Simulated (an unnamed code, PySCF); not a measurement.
C2H5ClF2Si, SMILES CC([SiH2]Cl)(F)F. Atoms are numbered in the order given.

```xyz
11

C     -1.8764     0.5077     0.2223
C     -0.8696    -0.5558    -0.1082
F     -0.8416    -0.7437    -1.4605
F     -1.2662    -1.7483     0.4442
Si     0.9332    -0.2843     0.5035
Cl     1.5922     1.5438    -0.2026
H     -1.5706     1.4659    -0.2193
H     -2.8526     0.2117    -0.1899
H     -1.9656     0.6263     1.3110
H      1.7914    -1.3682    -0.0378
H      0.9459    -0.2589     1.9908
```

Geometry optimised at PBE0-D3(BJ)/def2-SVP. The structure was generated by enumeration, and PubChem lists no compound with its InChIKey, so it may never have been made. The values are those of a single conformer.

Two levels are set side by side: PBE-D3(BJ)/def2-SVP (unnamed code) and PBE0-D3(BJ)/def2-SVP (unnamed code). Each level has its own optimised geometry; the coordinates shown are those of the second. Frequencies come from the Hessian of PySCF at each geometry. Differences are taken from unrounded values.

```csv
quantity,PBE0-D3(BJ),PBE-D3(BJ),PBE-D3(BJ) minus PBE0-D3(BJ)
mean bond length (Å),1.450,1.462,0.012
bond C1–C2 (Å),1.501,1.510,0.008
bond C2–F3 (Å),1.366,1.383,0.018
bond C2–F4 (Å),1.373,1.392,0.019
bond C2–Si5 (Å),1.923,1.934,0.011
bond Si5–Cl6 (Å),2.068,2.083,0.015
bond C1–H7 (Å),1.098,1.107,0.008
bond C1–H8 (Å),1.100,1.108,0.008
bond C1–H9 (Å),1.099,1.107,0.008
bond Si5–H10 (Å),1.485,1.496,0.011
bond Si5–H11 (Å),1.488,1.499,0.012
highest harmonic wavenumber (cm⁻¹),3190,3098,-92
mean harmonic wavenumber (cm⁻¹),1120,1079,-41
zero-point energy (kcal/mol),43.22,41.64,-1.58
```

Exact exchange shortens and stiffens bonds; PBE has none. Differences between two approximate levels are no errors against the true value.
